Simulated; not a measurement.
`CC[N](C)[GaH][Cl]` at its PBE0-D4/def2-TZVP geometry, where that method's forces vanish. Total charge 0; spin multiplicity 1.

```xyz
15

C     1.8202    0.4335   -0.1076
C     0.3940    0.9417    0.0405
N    -0.6091   -0.1024    0.0321
C    -0.8302   -0.7241   -1.2514
Ga   -1.5197   -0.6289    1.5021
Cl   -1.0105    0.4298    3.3033
H     2.5243    1.2692   -0.0946
H     1.9665   -0.1059   -1.0461
H     2.0740   -0.2391    0.7155
H     0.1738    1.6539   -0.7689
H     0.3092    1.4981    0.9774
H    -1.1145    0.0205   -2.0080
H    -1.6380   -1.4576   -1.1900
H     0.0580   -1.2495   -1.6238
H    -2.5981   -1.7391    1.5196
```

Task: What forces (eV/Å) does B3LYP-D4/def2-TZVPP give on these atoms in the Gaussian-basis code of the program? (Best estimate.)

Result: The calculation gave: 
```
C1   0.220 -0.068 -0.021
C2  -0.004  0.322  0.063
N3  -0.029 -0.012  0.026
C4  -0.076 -0.163 -0.276
Ga5 -0.208 -0.221 -0.003
Cl6  0.060  0.125  0.219
H7  -0.023 -0.043  0.000
H8   0.001  0.029  0.058
H9  -0.007  0.033 -0.047
H10  0.014 -0.030  0.045
H11  0.014 -0.028 -0.080
H12  0.016 -0.039  0.028
H13  0.049  0.041 -0.016
H14 -0.054  0.028  0.009
H15  0.026  0.025 -0.004
```

B3LYP here is the variant with VWN-RPA as its local correlation; programs differ in this.

Wall times of runs on this molecule (15 atoms): PBE0-D4/def2-TZVPP single point, 5.5 s; B3LYP-D4/def2-TZVPP single point, 6.5 s; PBE0-D4/def2-TZVP relaxation, 23 s. They ran on one NVIDIA H100 GPU, with 2 threads of AMD EPYC 7R13. The hosts and some GPUs were shared, and the program was a development build.
